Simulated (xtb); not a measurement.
xtb input (GFN2-xTB):

```bash
xtb mol.xyz --gfn 2 --ohess tight --chrg 0 --uhf 0
```
mol.xyz:
```
6

Cl     1.77177152     1.13626053    -0.06969365
C      0.63719701    -0.18580206    -0.03517220
C     -0.65688827    -0.08769206     0.01234293
Cl    -1.60727305     1.34947358     0.08290518
H      1.16801241    -1.11467820    -0.01309466
H     -1.30366951    -0.98694968     0.03886665
```

Output:

```
           -------------------------------------------------
          |                Calculation Setup                |
           -------------------------------------------------

           -------------------------------------------------
          |                 G F N 2 - x T B                 |
           -------------------------------------------------

        Reference                      10.1021/acs.jctc.8b01176
      * Hamiltonian:
        H0-scaling (s, p, d)           1.850000    2.230000    2.230000
        zeta-weighting                 0.500000
      * Dispersion:
        s8                             2.700000
        a1                             0.520000
        a2                             5.000000
        s9                             5.000000
      * Repulsion:
        kExp                           1.500000    1.000000
        rExp                           1.000000
      * Coulomb:
        alpha                          2.000000
        third order                    shell-resolved
        anisotropic                    true
        a3                             3.000000
        a5                             4.000000
        cn-shift                       1.200000
        cn-exp                         4.000000
        max-rad                        5.000000

          ...................................................
          :                      SETUP                      :
          :.................................................:
          :  # basis functions                  30          :
          :  # atomic orbitals                  28          :
          :  # shells                           12          :
          :  # electrons                        24          :
          :  max. iterations                   250          :
          :  Hamiltonian                  GFN2-xTB          :
          :  restarted?                      false          :
          :  GBSA solvation                  false          :
          :  PC potential                    false          :
          :  electronic temp.          300.0000000     K    :
          :  accuracy                    1.0000000          :
          :  -> integral cutoff          0.2500000E+02      :
          :  -> integral neglect         0.1000000E-07      :
          :  -> SCF convergence          0.1000000E-05 Eh   :
          :  -> wf. convergence          0.1000000E-03 e    :
          :  Broyden damping             0.4000000          :
          :  net charge                          0          :
          :  unpaired electrons                  0          :
          ...................................................

 iter      E             dE          RMSdq      gap      omega  full diag
   1    -14.4478295 -0.144478E+02  0.542E+00    5.07       0.0  T
   2    -14.4686837 -0.208542E-01  0.291E+00    4.32       1.0  T
   3    -14.4689908 -0.307094E-03  0.121E+00    4.53       1.0  T
   4    -14.4693776 -0.386826E-03  0.105E-01    4.42       1.0  T
   5    -14.4693917 -0.140867E-04  0.723E-02    4.43       1.0  T
   6    -14.4694018 -0.100850E-04  0.377E-02    4.43       1.1  T
[...]

      molecular mass/u    :       96.9432285
   center of mass at/Å    :        0.0547039       0.8708777       0.0016415
  moments of inertia/u·Å² :        0.4420260E+02   0.1976543E+03   0.2418569E+03
rotational constants/cm⁻¹ :        0.3813719E+00   0.8528848E-01   0.6970086E-01

 * 5 selected distances

     #   Z          #   Z                                           value/Å
     1  17 Cl       2   6 C                                       1.7122850 (max)
     2   6 C        3   6 C                                       1.3250191
     3   6 C        4  17 Cl                                      1.7119404
     2   6 C        5   1 H                                       1.0782615 (min)
     3   6 C        6   1 H                                       1.0783448

 * 3 distinct bonds (by element types)

   Z      Z             #   av. dist./Å        max./Å        min./Å
   1 H    6 C           2     1.0783032     1.0783448     1.0782615
   6 C    6 C           1     1.3250191     1.3250191     1.3250191
   6 C   17 Cl          2     1.7121127     1.7122850     1.7119404

           -------------------------------------------------
          |               Frequency Printout                |
           -------------------------------------------------
 projected vibrational frequencies (cm⁻¹)
eigval :       -0.00    -0.00    -0.00     0.00     0.00     0.00
eigval :      141.87   368.99   522.77   696.85   733.84   802.70
eigval :      803.94  1145.93  1211.08  1620.21  3072.67  3085.59
 reduced masses (amu)
   1: 15.35   2: 29.00   3: 30.70   4: 27.07   5: 31.72   6: 33.28   7: 33.63   8: 11.86
Molecule has the following symmetry elements: (C2) 2*(sigma)
It seems to be the C2v point group
   9: 18.81  10: 19.34  11:  3.35  12:  3.01  13: 13.53  14:  1.42  15:  3.37  16: 11.70
  17:  1.77  18:  1.91
 IR intensities (km·mol⁻¹)
   1:  2.11   2:  0.74   3:  0.05   4:  0.21   5:  0.42   6:  0.41   7:  0.33   8:  0.00
   9:  3.73  10:  3.97  11: 36.75  12:  0.13  13: 15.76  14:  2.40  15: 61.64  16: 21.31
  17:  2.90  18:  0.59
 Raman intensities (Ä⁴*amu⁻¹)
   1:  0.00   2:  0.00   3:  0.00   4:  0.00   5:  0.00   6:  0.00   7:  0.00   8:  0.00
   9:  0.00  10:  0.00  11:  0.00  12:  0.00  13:  0.00  14:  0.00  15:  0.00  16:  0.00
  17:  0.00  18:  0.00
 output can be read by thermo (or use thermo option).
 writing <g98.out> molden fake output.
 recommended (thermochemical) frequency scaling factor: 1.0
           -------------------------------------------------
          |             Thermodynamic Functions             |
           -------------------------------------------------

c2v symmetry found (for desy threshold:  0.10E+00) used in thermo

          ...................................................
          :                      SETUP                      :
          :.................................................:
          :  # frequencies                          12      :
          :  # imaginary freq.                       0      :
          :  linear?                             false      :
          :  only rotor calc.                    false      :
          :  symmetry                              c2v      :
          :  rotational number                       2      :
          :  scaling factor                  1.0000000      :
          :  rotor cutoff                   50.0000000 cm⁻¹ :
          :  imag. cutoff                  -20.0000000 cm⁻¹ :
          :.................................................:

    mode    ω/cm⁻¹     T·S(HO)/kcal·mol⁻¹    T·S(FR)/kcal·mol⁻¹   T·S(vib)
   ------------------------------------------------------------------------
       1    141.87    -0.82841 ( 98.48%)    -0.74739 (  1.52%)    -0.82718
   ------------------------------------------------------------------------

   temp. (K)  partition function   enthalpy   heat capacity  entropy
                                   cal/mol     cal/K/mol   cal/K/mol   J/K/mol
 298.15  VIB   2.96                 1013.180      8.015      5.548
         ROT  0.555E+05              888.752      2.981     24.691
         INT  0.164E+06             1901.933     10.996     30.239
         TR   0.923E+27             1481.254      4.968     39.607
         TOT                        3383.1868    15.9637    69.8464   292.2372

       T/K    H(0)-H(T)+PV         H(T)/Eh          T*S/Eh         G(T)/Eh
   ------------------------------------------------------------------------
    298.15    0.539145E-02    0.377561E-01    0.331863E-01    0.456983E-02
   ------------------------------------------------------------------------

         :::::::::::::::::::::::::::::::::::::::::::::::::::::
         ::                  THERMODYNAMIC                  ::
         :::::::::::::::::::::::::::::::::::::::::::::::::::::
         :: total free energy         -14.362295138328 Eh   ::
         ::.................................................::
         :: total energy              -14.366864965933 Eh   ::
         :: zero point energy           0.032364641109 Eh   ::
         :: G(RRHO) w/o ZPVE           -0.027794813504 Eh   ::
         :: G(RRHO) contrib.            0.004569827604 Eh   ::
         :::::::::::::::::::::::::::::::::::::::::::::::::::::

optimized geometry written to: xtbopt.xyz

           -------------------------------------------------
          | TOTAL ENERGY              -14.366864965933 Eh   |
          | TOTAL ENTHALPY            -14.329108873540 Eh   |
          | TOTAL FREE ENERGY         -14.362295138328 Eh   |
          | GRADIENT NORM               0.000357458300 Eh/α |
          | HOMO-LUMO GAP               4.201774426499 eV   |
           -------------------------------------------------

------------------------------------------------------------------------
Note: The following floating-point exceptions are signalling: IEEE_UNDERFLOW_FLAG IEEE_DENORMAL
normal termination of xtb
------------------------------------------------------------------------
 total:
 SCF:
 ANC optimizer:
 analytical hessian:
```
